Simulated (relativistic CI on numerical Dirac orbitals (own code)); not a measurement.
# Ts⁵²⁺: sensitivity of the levels to the model

Base calculation: Dirac-Coulomb-Breit CI, KLI orbitals optimised for each configuration, QED by a radiative potential, unscaled Slater integrals.

CI space (outside the closed core [Kr] 4d10): 4f14 5s2 5p3, 4f14 5s2 5p2 5d, 4f14 5s 5p4, 4f14 5s2 5p 5d2, 4f14 5p5, 4f14 5s2 5p2 5f, 4f14 5s 5p3 5d, 4f14 5s2 5p2 5g, 4f14 5s2 5p 5f2, 4f14 5s 5p3 5f, 4f14 5p3 5d2, 4f12 5s2 5p5, 4f14 5s2 5p 5d 5f, 4f14 5s 5p3 5g, 4f14 5s2 5p2 6s, 4f14 5s2 5p 5g2. Levels of other configurations are missing.

Variants: (1) QED terms removed. Shifts of the energy above 4f14 5s2 5p3 2P°_3/2, in eV, for the lowest level and the first level of each name with at least 55 % of one term (blank where a level changes its place among those of its configuration and J or its character, or is not in the variant):

```csv
Level,Base,Δ(1)
4f14 5s2 5p3 2P°_3/2,0.000,0.000
4f14 5s2 5p3 4S°_3/2,358.739,+0.110
4f14 5s2 5p3 2D°_5/2,363.276,+0.112
4f14 5s2 5p3 2P°_1/2,370.259,+0.112
4f14 5s 5p4 4P_5/2,484.320,+2.101
4f14 5s 5p4 2S_1/2,499.887,+2.084
4f14 5s2 5p2 5d 4D_1/2,546.134,+0.843
4f14 5s2 5p2 5d 2G_7/2,550.319,+0.839
4f14 5s2 5p2 5d 2G_9/2,607.643,+0.748
4f14 5s2 5p2 5d 2F_7/2,623.045,+0.750
4f14 5s2 5p2 5f 2G°_7/2,838.884,+0.921
4f14 5s2 5p2 5f 4F°_3/2,840.895,+0.912
4f14 5s 5p4 4P_3/2,846.385,+2.208
```

At this charge energies of transitions that change n are usually good to better than 1 %, and those within a shell (Δn = 0) to a few per cent.

Ionisation energy from the two ground configurations alone: base 2347.05 eV; QED terms removed 2347.67 eV.

LS names give the leading component of a level, which can be under half, so a name can repeat, a term be missing and a line seem to break the LS rules.

Run times: of two timed runs behind this, the shorter took 0.8 s of wall time and the longer 0.93 s, on one thread (processor not recorded).
